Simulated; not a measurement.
The gradient vanishes at this geometry of C2H11NSi2 (drawn as C[SiH2][SiH2]CN) (point group C1).

```xyz
16

C     -1.8560     1.6060     1.6438
Si    -0.0717     1.3256     1.1264
Si     0.2756    -0.8316     0.2441
C      0.8239    -0.7548    -1.5643
N      1.1000    -2.0872    -2.0859
H     -2.5316     1.4765     0.7954
H     -2.1501     0.8952     2.4191
H     -1.9912     2.6160     2.0370
H      0.8316     1.5446     2.2924
H      0.3118     2.3305     0.0903
H      1.3331    -1.5414     1.0248
H     -0.9738    -1.6359     0.3628
H     -0.0054    -0.3178    -2.1317
H      1.6598    -0.0413    -1.6484
H      1.4083    -2.0471    -3.0497
H      1.8356    -2.5373    -1.5563
```
Charge 0, spin multiplicity 1.

### Question
Minimum or saddle, according to PBE0/def2-TZVP, restricted as run?

### Answer
First-order saddle, 42i cm⁻¹. Modes (cm⁻¹): 42i, 74, 96, 156, 166, 246, 260, 396, 444, 455, 577, 616 (the lowest ones). The lowest imaginary mode moves mainly H7, H6, H9, H12, H10. Stepping along it and relaxing lowers the energy by 2.71 kJ/mol: the bonds are kept (that point against this one: another conformation, C–Si–Si–C torsions 63° against 117°), and the point group is then C1 (minimum). Another start of this set ends 2.73 kJ/mol lower than the final point (same bonds; that end against this one: another conformation, N–C–Si–Si torsions 50° against 176°; C1).
